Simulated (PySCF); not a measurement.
Here is a job for PySCF.
```python
from pyscf import gto, scf
from pyscf.prop import polarizability

mol = gto.Mole()
mol.atom = '''
    Si   -0.00000000   -0.00000000   -1.06660322
    S     0.00000000    0.00000000    0.93327782
'''
mol.basis = 'def2-tzvp'
mol.verbose = 4
mol.build()

mf = scf.RHF(mol)
mf.kernel()
alpha = mf.Polarizability().polarizability()[2, 2]
print('alpha_zz =', alpha)
```

Problem. What does this run give for the polarisability along z, HOMO energy, dipole moment, HOMO-LUMO gap?

Solution. 
```yaml
polarisability_along_z: 63.5 bohr³
HOMO energy: -10.28 eV
dipole_moment: 2.70 D
HOMO-LUMO gap: 10.77 eV
```
